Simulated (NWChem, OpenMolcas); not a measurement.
# How basis sets differ on CH6FNSi (SMILES CN[SiH2]F)

The species is CH6FNSi (10 atoms), meant as a singlet with charge 0. As SMILES, `CN[SiH2]F`. The shape is that of a PBE0-D4/def2-TZVP optimisation. This is one conformer, not always the lowest.

```xyz
10

C    -0.8498    0.8572   -0.7091
N    -0.5092   -0.0784    0.3430
Si    1.0258   -0.7404    0.6109
F     1.4449   -1.9043   -0.4134
H    -1.3105    0.3736   -1.5777
H    -1.5320    1.6303   -0.3442
H     0.0558    1.3606   -1.0553
H    -1.3073   -0.5184    0.7725
H     1.0285   -1.3562    1.9568
H     2.0367    0.3247    0.4196
```

Quantity: the dipole moment, in D. The values are calculated.

```csv
level,kind,program,value (D),CPU time
HF/ANO-RCC-MB (DKH2),Hartree–Fock,OpenMolcas,2.19,–
HF/ANO-XS-MB (DKH2),Hartree–Fock,OpenMolcas,2.62,–
HF/STO-3G,Hartree–Fock,OpenMolcas,0.98,–
HF/3-21G,Hartree–Fock,NWChem,2.31,3.1 s
HF/cc-pVDZ,Hartree–Fock,OpenMolcas,2.31,–
```

The values span 0.98 to 2.62 D. Magnitudes only. Sets without polarisation functions give poor dipoles. CPU times are rough (shared hosts).

Hardware used for the timed runs behind this: one thread of various AMD EPYC and Intel Xeon processors. The machines were shared with other jobs.
